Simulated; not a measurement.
# Molecular dynamics of ClH₉Si₄

Input:

```yaml
crystal:
  periodic: [false, false, false]
  atoms:
    - { symbol: Si, position_ang: [-0.106004, 0.032721, -0.153846] }
    - { symbol: Cl, position_ang: [0.159256, -0.273293, 1.96308] }
    - { symbol: Si, position_ang: [2.043318, 0.072005, -0.840838] }
    - { symbol: H, position_ang: [2.634223, -1.238419, -0.658798] }
    - { symbol: H, position_ang: [2.232932, 0.344721, -2.245623] }
    - { symbol: H, position_ang: [2.830133, 0.972573, -0.009089] }
    - { symbol: Si, position_ang: [-1.341523, 1.845118, -0.52164] }
    - { symbol: H, position_ang: [-2.395147, 1.97211, 0.441158] }
    - { symbol: H, position_ang: [-0.550029, 2.9956, -0.672491] }
    - { symbol: H, position_ang: [-1.976685, 1.681838, -1.801467] }
    - { symbol: Si, position_ang: [-1.037469, -1.889104, -0.794206] }
    - { symbol: H, position_ang: [-2.452511, -1.928672, -0.54163] }
    - { symbol: H, position_ang: [-0.712705, -2.278338, -2.129804] }
    - { symbol: H, position_ang: [-0.43042, -2.901493, 0.00189] }
basis:
  gaussian: { orbitals: STO-3G }
hamiltonian:
  xc: pbe0
md:
  timestep: 0.5
  n_steps: 100
  ensemble: nve
  temperature: 200.0
  initial_velocities: maxwell_boltzmann
  seed: 987079
```

Launched with:

```bash
$ dft run input.yaml --threads 1 --pin off --max-ram 2048MiB --backend cpu --events-out ev --progress --plain --runs-dir out
```

It goes on from the last frame of an earlier run, with new velocities.

Output, in part (one step line in 2, the closing report, with atoms numbered from 0):

```
md step     0: t =     0.00 fs  T =   200.0 K  F+E_penalty+E_count = -43664.06540860 eV  E_kin = 0.310224 eV  conserved = -43663.75518460 eV  (20 SCF iters)
md step     2: t =     1.00 fs  T =   199.3 K  F+E_penalty+E_count = -43664.06423643 eV  E_kin = 0.309173 eV  conserved = -43663.75506354 eV  (18 SCF iters)
md step     4: t =     2.00 fs  T =   199.9 K  F+E_penalty+E_count = -43664.06506608 eV  E_kin = 0.310081 eV  conserved = -43663.75498492 eV  (18 SCF iters)
md step     6: t =     3.00 fs  T =   204.3 K  F+E_penalty+E_count = -43664.07200657 eV  E_kin = 0.316923 eV  conserved = -43663.75508378 eV  (18 SCF iters)
md step     8: t =     4.00 fs  T =   208.6 K  F+E_penalty+E_count = -43664.07891281 eV  E_kin = 0.323624 eV  conserved = -43663.75528927 eV  (18 SCF iters)
md step    10: t =     5.00 fs  T =   205.3 K  F+E_penalty+E_count = -43664.07375520 eV  E_kin = 0.318384 eV  conserved = -43663.75537167 eV  (18 SCF iters)
md step    12: t =     6.00 fs  T =   191.2 K  F+E_penalty+E_count = -43664.05173150 eV  E_kin = 0.296502 eV  conserved = -43663.75522943 eV  (18 SCF iters)
md step    14: t =     7.00 fs  T =   171.6 K  F+E_penalty+E_count = -43664.02116900 eV  E_kin = 0.266178 eV  conserved = -43663.75499067 eV  (17 SCF iters)
md step    16: t =     8.00 fs  T =   155.7 K  F+E_penalty+E_count = -43663.99632460 eV  E_kin = 0.241473 eV  conserved = -43663.75485135 eV  (18 SCF iters)
md step    18: t =     9.00 fs  T =   148.9 K  F+E_penalty+E_count = -43663.98583099 eV  E_kin = 0.230934 eV  conserved = -43663.75489671 eV  (18 SCF iters)
md step    20: t =    10.00 fs  T =   149.8 K  F+E_penalty+E_count = -43663.98736083 eV  E_kin = 0.232303 eV  conserved = -43663.75505816 eV  (18 SCF iters)
md step    22: t =    11.00 fs  T =   152.3 K  F+E_penalty+E_count = -43663.99147035 eV  E_kin = 0.236270 eV  conserved = -43663.75520070 eV  (21 SCF iters)
md step    24: t =    12.00 fs  T =   151.2 K  F+E_penalty+E_count = -43663.98976109 eV  E_kin = 0.234541 eV  conserved = -43663.75521980 eV  (18 SCF iters)
md step    26: t =    13.00 fs  T =   146.0 K  F+E_penalty+E_count = -43663.98147642 eV  E_kin = 0.226399 eV  conserved = -43663.75507750 eV  (18 SCF iters)
md step    28: t =    14.00 fs  T =   142.2 K  F+E_penalty+E_count = -43663.97540038 eV  E_kin = 0.220523 eV  conserved = -43663.75487688 eV  (18 SCF iters)
md step    30: t =    15.00 fs  T =   147.1 K  F+E_penalty+E_count = -43663.98297731 eV  E_kin = 0.228117 eV  conserved = -43663.75485986 eV  (18 SCF iters)
md step    32: t =    16.00 fs  T =   160.9 K  F+E_penalty+E_count = -43664.00464080 eV  E_kin = 0.249538 eV  conserved = -43663.75510241 eV  (18 SCF iters)
md step    34: t =    17.00 fs  T =   174.5 K  F+E_penalty+E_count = -43664.02605009 eV  E_kin = 0.270697 eV  conserved = -43663.75535305 eV  (18 SCF iters)
md step    36: t =    18.00 fs  T =   178.5 K  F+E_penalty+E_count = -43664.03223644 eV  E_kin = 0.276881 eV  conserved = -43663.75535591 eV  (18 SCF iters)
md step    38: t =    19.00 fs  T =   172.3 K  F+E_penalty+E_count = -43664.02244573 eV  E_kin = 0.267310 eV  conserved = -43663.75513605 eV  (18 SCF iters)
md step    40: t =    20.00 fs  T =   164.0 K  F+E_penalty+E_count = -43664.00922418 eV  E_kin = 0.254310 eV  conserved = -43663.75491433 eV  (18 SCF iters)
md step    42: t =    21.00 fs  T =   161.7 K  F+E_penalty+E_count = -43664.00567426 eV  E_kin = 0.250802 eV  conserved = -43663.75487261 eV  (17 SCF iters)
md step    44: t =    22.00 fs  T =   167.2 K  F+E_penalty+E_count = -43664.01444080 eV  E_kin = 0.259417 eV  conserved = -43663.75502365 eV  (18 SCF iters)
md step    46: t =    23.00 fs  T =   175.0 K  F+E_penalty+E_count = -43664.02665521 eV  E_kin = 0.271417 eV  conserved = -43663.75523793 eV  (21 SCF iters)
md step    48: t =    24.00 fs  T =   176.9 K  F+E_penalty+E_count = -43664.02978270 eV  E_kin = 0.274443 eV  conserved = -43663.75533994 eV  (18 SCF iters)
md step    50: t =    25.00 fs  T =   169.7 K  F+E_penalty+E_count = -43664.01847986 eV  E_kin = 0.263277 eV  conserved = -43663.75520301 eV  (18 SCF iters)
md step    52: t =    26.00 fs  T =   159.2 K  F+E_penalty+E_count = -43664.00183917 eV  E_kin = 0.246953 eV  conserved = -43663.75488659 eV  (18 SCF iters)
md step    54: t =    27.00 fs  T =   157.4 K  F+E_penalty+E_count = -43663.99877535 eV  E_kin = 0.244074 eV  conserved = -43663.75470090 eV  (18 SCF iters)
md step    56: t =    28.00 fs  T =   170.8 K  F+E_penalty+E_count = -43664.01982230 eV  E_kin = 0.264937 eV  conserved = -43663.75488500 eV  (18 SCF iters)
md step    58: t =    29.00 fs  T =   192.7 K  F+E_penalty+E_count = -43664.05412606 eV  E_kin = 0.298880 eV  conserved = -43663.75524636 eV  (18 SCF iters)
md step    60: t =    30.00 fs  T =   209.5 K  F+E_penalty+E_count = -43664.08032067 eV  E_kin = 0.324916 eV  conserved = -43663.75540489 eV  (18 SCF iters)
md step    62: t =    31.00 fs  T =   214.7 K  F+E_penalty+E_count = -43664.08825573 eV  E_kin = 0.333005 eV  conserved = -43663.75525059 eV  (18 SCF iters)
md step    64: t =    32.00 fs  T =   213.6 K  F+E_penalty+E_count = -43664.08627070 eV  E_kin = 0.331291 eV  conserved = -43663.75497996 eV  (18 SCF iters)
md step    66: t =    33.00 fs  T =   216.2 K  F+E_penalty+E_count = -43664.09018344 eV  E_kin = 0.335338 eV  conserved = -43663.75484578 eV  (18 SCF iters)
md step    68: t =    34.00 fs  T =   227.7 K  F+E_penalty+E_count = -43664.10808010 eV  E_kin = 0.353127 eV  conserved = -43663.75495317 eV  (18 SCF iters)
md step    70: t =    35.00 fs  T =   243.9 K  F+E_penalty+E_count = -43664.13354364 eV  E_kin = 0.378319 eV  conserved = -43663.75522426 eV  (21 SCF iters)
md step    72: t =    36.00 fs  T =   254.5 K  F+E_penalty+E_count = -43664.15029804 eV  E_kin = 0.394835 eV  conserved = -43663.75546329 eV  (18 SCF iters)
md step    74: t =    37.00 fs  T =   250.7 K  F+E_penalty+E_count = -43664.14438654 eV  E_kin = 0.388930 eV  conserved = -43663.75545627 eV  (18 SCF iters)
md step    76: t =    38.00 fs  T =   233.3 K  F+E_penalty+E_count = -43664.11696739 eV  E_kin = 0.361825 eV  conserved = -43663.75514272 eV  (18 SCF iters)
md step    78: t =    39.00 fs  T =   214.2 K  F+E_penalty+E_count = -43664.08696524 eV  E_kin = 0.332182 eV  conserved = -43663.75478307 eV  (18 SCF iters)
md step    80: t =    40.00 fs  T =   206.5 K  F+E_penalty+E_count = -43664.07513707 eV  E_kin = 0.320374 eV  conserved = -43663.75476316 eV  (18 SCF iters)
md step    82: t =    41.00 fs  T =   211.1 K  F+E_penalty+E_count = -43664.08252689 eV  E_kin = 0.327440 eV  conserved = -43663.75508675 eV  (18 SCF iters)
md step    84: t =    42.00 fs  T =   216.0 K  F+E_penalty+E_count = -43664.09044698 eV  E_kin = 0.335088 eV  conserved = -43663.75535936 eV  (18 SCF iters)
md step    86: t =    43.00 fs  T =   211.0 K  F+E_penalty+E_count = -43664.08258714 eV  E_kin = 0.327285 eV  conserved = -43663.75530260 eV  (18 SCF iters)
md step    88: t =    44.00 fs  T =   197.7 K  F+E_penalty+E_count = -43664.06163362 eV  E_kin = 0.306625 eV  conserved = -43663.75500824 eV  (18 SCF iters)
md step    90: t =    45.00 fs  T =   186.9 K  F+E_penalty+E_count = -43664.04471320 eV  E_kin = 0.289956 eV  conserved = -43663.75475724 eV  (17 SCF iters)
md step    92: t =    46.00 fs  T =   188.3 K  F+E_penalty+E_count = -43664.04685728 eV  E_kin = 0.292102 eV  conserved = -43663.75475526 eV  (17 SCF iters)
md step    94: t =    47.00 fs  T =   201.9 K  F+E_penalty+E_count = -43664.06819944 eV  E_kin = 0.313183 eV  conserved = -43663.75501660 eV  (21 SCF iters)
md step    96: t =    48.00 fs  T =   217.6 K  F+E_penalty+E_count = -43664.09288529 eV  E_kin = 0.337508 eV  conserved = -43663.75537717 eV  (18 SCF iters)
md step    98: t =    49.00 fs  T =   221.7 K  F+E_penalty+E_count = -43664.09949540 eV  E_kin = 0.343933 eV  conserved = -43663.75556269 eV  (18 SCF iters)
md step   100: t =    50.00 fs  T =   207.9 K  F+E_penalty+E_count = -43664.07782973 eV  E_kin = 0.322464 eV  conserved = -43663.75536572 eV  (21 SCF iters)
Total energy: -43664.07785050 eV, -1604.6252644309 hartree
Atom 0 at    -0.021478    -0.036981    -0.117652 Å, force     0.309111     0.040124     0.201834 eV/Å
Atom 1 at     0.106700    -0.295940     2.056350 Å, force    -0.017108     0.243971    -1.159283 eV/Å
Atom 2 at     2.157441     0.189706    -0.904166 Å, force    -0.849118    -0.133135     0.202531 eV/Å
Atom 3 at     2.970775    -0.968670    -0.567259 Å, force    -0.095555     0.346791     0.055402 eV/Å
Atom 4 at     2.186206     0.342914    -2.343267 Å, force    -0.197022    -0.138170     0.053833 eV/Å
Atom 5 at     2.693121     1.429873    -0.388939 Å, force     0.141947    -0.206728     0.175181 eV/Å
Atom 6 at    -1.312476     1.796963    -0.581561 Å, force     0.174994    -1.021983     0.007287 eV/Å
Atom 7 at    -2.316981     1.973184     0.409836 Å, force    -0.252568     0.199260     0.536592 eV/Å
Atom 8 at    -0.586433     2.998612    -0.795541 Å, force     0.377452     0.521264     0.037374 eV/Å
Atom 9 at    -2.037669     1.509553    -1.783444 Å, force    -0.019761    -0.070946    -0.360576 eV/Å
Atom 10 at    -1.176531    -1.886959    -0.804754 Å, force     0.347911     0.269349     1.156049 eV/Å
Atom 11 at    -2.447424    -1.951374    -0.136695 Å, force    -0.161790     0.163147     0.073997 eV/Å
Atom 12 at    -1.442638    -1.917710    -2.196511 Å, force     0.087905     0.009978    -0.758476 eV/Å
Atom 13 at    -0.460395    -3.055428    -0.374783 Å, force     0.153602    -0.222921    -0.221746 eV/Å
Dipole moment:     0.034042     0.093180    -0.678338 e Å
```

All steps were run. The conserved energy stayed within 0.035 meV per atom of its start (net change -0.013 meV per atom), so the integration is sound. A run of 0.05 ps of so small a system gives no equilibrium averages. Limits of this set-up: minimal basis.

The same pairs are bonded in the first frame and the last. Pairs count as bonded within 1.25 times the sum of covalent radii (0.12 Å more for H–H).

Last frame:

```xyz
14
Properties=species:S:1:pos:R:3
Si -0.021 -0.037 -0.118
Cl 0.107 -0.296 2.056
Si 2.157 0.190 -0.904
H 2.971 -0.969 -0.567
H 2.186 0.343 -2.343
H 2.693 1.430 -0.389
Si -1.312 1.797 -0.582
H -2.317 1.973 0.410
H -0.586 2.999 -0.795
H -2.038 1.510 -1.783
Si -1.177 -1.887 -0.805
H -2.447 -1.951 -0.137
H -1.443 -1.918 -2.196
H -0.460 -3.055 -0.375
```

Time of the run: 5.1 min on 1 thread of Intel(R) Xeon(R) Platinum 8488C (Sapphire Rapids), on a shared host, peak memory 0.17 GiB.
